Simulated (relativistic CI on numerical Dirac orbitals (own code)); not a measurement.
**Lr32+: q coefficients and field-shift factors**

Method of calculation: Dirac-Coulomb-Breit CI, KLI orbitals optimised for each configuration, derivatives by finite differences, unscaled Slater integrals, QED left out (own radial code, finite nucleus).

CI space (outside the closed core [Kr] 4d10 4f14): 5s²5p⁶5d³, 5s²5p⁶5d²5f, 5s²5p⁵5d⁴, 5s²5p⁶5d5f², 5s²5p⁶5d²6s, 5s5p⁶5d⁴, 5s²5p⁶5d5f6s, 5s²5p⁶5d²6p. Levels of other configurations are missing.

With x = (α/α₀)² − 1 an excitation energy changes as ω = ω₀ + qx; K = 2q/ω₀ is the relative enhancement. Terms are leading LS components, so labels can repeat. The field-shift factor is F = δν/δ⟨r²⟩ for the transition from the lowest level.

Lowest level 5s²5p⁶5d³ ⁴F3/2.

```csv
Level,ω₀ (cm⁻¹),q (cm⁻¹),F (GHz/fm²)
5s²5p⁶5d³ ⁴F5/2,168666,191300,38.1
5s²5p⁶5d³ ⁴P3/2,181280,189200,37.6
5s²5p⁶5d³ ⁴P1/2,193913,190200,37.6
5s²5p⁶5d³ ²G7/2,194815,193300,39
5s²5p⁶5d³ ²H9/2,196259,190000,40
5s²5p⁶5d³ ²D5/2,247916,197800,40.4
5s²5p⁶5d³ ⁴F7/2,358646,380800,77.1
5s²5p⁶5d³ ⁴F9/2,371859,383200,79
5s²5p⁶5d³ ⁴P3/2,378551,382400,75.5
5s²5p⁶5d³ ²P1/2,385721,382400,78.6
5s²5p⁶5d³ ⁴P5/2,388383,378900,72.9
5s²5p⁶5d³ ²H11/2,396201,381900,81
5s²5p⁶5d³ ²D5/2,410566,386200,75.9
```

At this charge energies of transitions that change n are usually good to better than 1 %, and those within a shell (Δn = 0) to a few per cent. Terms inside the open d or f shell come out 10 to 20 % too wide with unscaled integrals.

Task: Which transition from the lowest level has the largest |K|?

Result: 5s²5p⁶5d³ ⁴F5/2 at 168666 cm⁻¹, K = 2.27.
